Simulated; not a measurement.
Reaction (ligand exchange at the Si–C bond): `C[SiH2]C(C)=S` + `CCS` → `CCS[SiH2]C` + `CC=S`

Computed with an electronic-structure code on PBE0-D4/def2-TZVP structures; ΔE is electronic, products minus reactants. CCSD(T)/CBS adds triple-zeta CCSD(T) − MP2 to the extrapolated MP2 energy (def2 sets, frozen cores). Functionals use def2-TZVPP. B3LYP here is the variant with VWN-RPA as its local correlation; programs differ in this. Each species was taken in one conformer, which may not be the lowest.

Question: Is it downhill or uphill in electronic energy at CCSD(T)/CBS, and by how much? (An estimate is asked.)

Answer: Computed: Downhill: ΔE = -58.2 kJ/mol.

Question: What do these levels give: PBE-D4, r2SCAN-D4, B2PLYP, PBE, PBE0, B3LYP, HF/def2-TZVPP, MP2/def2-TZVPP, CCSD(T)/def2-TZVPP, HF/def2-QZVPP, HF/CBS(def2), MP2/CBS(def2)? (An estimate is asked.)

Answer: Computed: PBE-D4 -58.1, r2SCAN-D4 -60.0, B2PLYP -58.7, PBE -58.8, PBE0 -60.9, B3LYP -58.8, HF/def2-TZVPP -63.2, MP2/def2-TZVPP -59.0, CCSD(T)/def2-TZVPP -56.7, HF/def2-QZVPP -63.0, HF/CBS(def2) -63.0, MP2/CBS(def2) -60.5 kJ/mol.

Largest T1 diagnostic among the species: 0.016.

In def2-TZVPP, CCSD(T) changes the Hartree–Fock value by +6.5 kJ/mol (the triples alone add +0.7 kJ/mol) and MP2 changes it by +4.2 kJ/mol.

Wall times of runs on species here: PBE0-D4/def2-TZVP vibrational analysis (3 runs), 28 s to 3.2 min each. They ran on 4 threads of Arm Neoverse V1 or Intel Xeon Platinum 8259CL (where recorded). Some shared hosts; development build.
